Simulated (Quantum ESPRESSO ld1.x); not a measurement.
Results of a calculation; reference values are marked as such.
All-electron atom: Po LVII in [Ar] 3d10.

Code: ld1.x of Quantum ESPRESSO 7.5. Model: Dirac Kohn-Sham, BLYP, spin-unpolarised, spherical densities, point nucleus.

Energy parts (hartree):
| part | energy |
|---|---|
| total | -19706.94 |
| kinetic | 23500.23 |
| electron-nucleus | -46172.98 |
| Hartree | 3249.46 |
| exchange-correlation | -283.66 |

Orbitals (lengths in bohr, moments of r in powers of bohr):
| orbital | occ. | eigenvalue (hartree) | <r^4> | <r> |
|---|---|---|---|---|
| 1s1/2 | 2 | -3544.27 | 3.127e-07 | 0.01552 |
| 2s1/2 | 2 | -736.177 | 0.00004385 | 0.06448 |
| 2p1/2 | 2 | -712.871 | 0.00002566 | 0.05275 |
| 2p3/2 | 4 | -622.000 | 0.00004247 | 0.06187 |
| 3s1/2 | 2 | -262.191 | 0.001444 | 0.1646 |
| 3p1/2 | 2 | -251.994 | 0.001230 | 0.1550 |
| 3p3/2 | 4 | -230.548 | 0.001735 | 0.1703 |
| 3d3/2 | 4 | -214.522 | 0.001088 | 0.1471 |
| 3d5/2 | 6 | -209.903 | 0.001204 | 0.1517 |

The highest occupied level is 3d5/2 at -5711.8 eV. Summed over all electrons, <r^2> = 0.5498 bohr^2, which gives a Langevin (diamagnetic) susceptibility term of -0.435 x 10^-6 cm^3/mol. For comparison, the ionisation energy in NIST's Atomic Spectra Database is 5785 eV (theoretical). In exact Kohn-Sham theory the highest level is minus the ionisation energy; the functional's error, spin-orbit coupling or QED terms that a run lacks, the filling of open shells and the uncertainty of a tabulated value can all part the two. The density falls to 0.001 e/bohr^3 at r = 0.57 bohr.

Timing: the calculation behind this needed 1.3 s (wall time) on one thread (processor not recorded).
